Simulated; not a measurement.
Reactions of GaH₇Si₂ (`[SiH3][SiH2][GaH2]`).

Gas-phase electronic energies from the program, PBE0-D4/def2-TZVP geometries. CCSD(T)/CBS is the MP2 limit (def2-TZVPP, def2-QZVPP) plus CCSD(T) − MP2 in def2-TZVPP, frozen cores. This one scheme is used for every species. For Ga outer-core shells are correlated without core-valence functions, which leaves a few kJ/mol of doubt a bond. Scalar relativity is left out up to krypton. One conformer a species, not always the lowest. Close contacts that the SMILES don't draw, and that count in the energies: Ga···O 2.19 Å in `OP[SiH2][GaH2]`.

Problem. Order these by ΔE at CCSD(T)/CBS, lowest first. (Best estimate.)
A. `[SiH3][SiH2][GaH2]` + `BN(C)[SiH2]S` → `BN(C)[SiH2][SiH3]` + `S[SiH2][GaH2]`
B. `[SiH3][SiH2][GaH2]` + `CC[SiH2]PO` → `OP[SiH2][GaH2]` + `CC[SiH2][SiH3]`
C. `[SiH3][SiH2][GaH2]` + `[OH][Ga]([F])[F]` → `[F][Ga]([F])[O][SiH3]` + `[SiH3][GaH2]`
D. `[SiH3][SiH2][GaH2]` + `F[SiH2]N[SiH3]` → `F[SiH2][N]([SiH3])[GaH2]` + `[SiH3][SiH3]`
E. `[SiH3][SiH2][GaH2]` + HCl → `[SiH3][SiH2]Cl` + `[GaH3]`
F. `[SiH3][SiH2][GaH2]` + `N=[C](F)[AlH2]` → `N=[C]([AlH2])[SiH3]` + `F[SiH2][GaH2]`
G. `[SiH3][SiH2][GaH2]` + H–F → `[F][GaH2]` + `[SiH3][SiH3]`

Solution. F (-115.3 kJ/mol), C (-83.7 kJ/mol), G (-69.8 kJ/mol), E (-60.1 kJ/mol), D (-43.0 kJ/mol), B (-25.2 kJ/mol), A (+14.3 kJ/mol).

Largest T1 diagnostic: 0.015, for `[OH][Ga]([F])[F]`.

Wall-clock times of runs on species here: PBE0-D4/def2-TZVP vibrational analysis (18 runs), 1.2 s to 4.5 min each. They ran on 2 to 4 threads of various AMD EPYC, Arm Neoverse and Intel Xeon processors (where recorded), plus one NVIDIA H100 GPU for 2 of the runs. Some shared hosts and GPUs; development build.
